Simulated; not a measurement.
Reactions of CH10BNSi2, SMILES `CB(N)[SiH2][SiH3]`.

Gas-phase electronic energies from the program, PBE0-D4/def2-TZVP geometries. CBS: MP2 limit from def2 TZ/QZ plus the TZ coupled-cluster correction, frozen cores. This one scheme is used for every species. DFT in def2-TZVPP. For Se outer-core shells are correlated without core-valence functions, which leaves a few kJ/mol of doubt a bond. Scalar relativity is left out up to krypton. One conformer a species, not always the lowest.

```csv
reaction,CCSD(T)/CBS(def2) (kJ/mol)
`CB(N)[SiH2][SiH3]` + `N[SiH](N)[SiH3]` → `CN[SiH](N)[SiH3]` + `NB[SiH2][SiH3]`,?
`CB(N)[SiH2][SiH3]` + `B[SeH]` → `B[Se][SiH2][SiH3]` + `CBN`,?
`CB(N)[SiH2][SiH3]` + H₂S → `NB(S)[SiH2][SiH3]` + CH₄,-69
`CB(N)[SiH2][SiH3]` + `C#CN` → `NC#C[SiH2][SiH3]` + `CBN`,-55
`CB(N)[SiH2][SiH3]` + HCl → `[SiH3][SiH2]Cl` + `CBN`,-101
`CB(N)[SiH2][SiH3]` + H₂S → `CB(N)S` + disilane,-73
`CB(N)[SiH2][SiH3]` + `[SiH3][SeH]` → `[SiH3][SiH2][SeH]` + `CB(N)[SiH3]`,3
`CB(N)[SiH2][SiH3]` + HCl → `CB(N)[SiH2]Cl` + SiH₄,-89
`CB(N)[SiH2][SiH3]` + H–F → `CB(N)F` + disilane,-145
`CB(N)[SiH2][SiH3]` + H₂Se → `[SiH3][SiH2][SeH]` + `CBN`,?
```

Question: Fill in the missing values. (Estimate.)

Answer: Computed: `CB(N)[SiH2][SiH3]` + `N[SiH](N)[SiH3]` → `CN[SiH](N)[SiH3]` + `NB[SiH2][SiH3]`: +85.8 kJ/mol; `CB(N)[SiH2][SiH3]` + `B[SeH]` → `B[Se][SiH2][SiH3]` + `CBN`: -70.7 kJ/mol; `CB(N)[SiH2][SiH3]` + H₂Se → `[SiH3][SiH2][SeH]` + `CBN`: -74.2 kJ/mol.

Largest T1 diagnostic: 0.014, for `NB[SiH2][SiH3]`.

Wall times of runs on species here (2 to 15 atoms): PBE0-D4/def2-TZVPP single point (24 runs), 0.15 to 7 s each on 2 to 4 threads, plus one NVIDIA H100 GPU for one of the runs; PBE0-D4/def2-TZVP vibrational analysis (19 runs), 1.2 s to 3.9 min each on 2 to 4 threads. They ran on various AMD EPYC, Arm Neoverse and Intel Xeon processors (where recorded). Some hosts and some GPUs were shared with other jobs. The program was a development build.
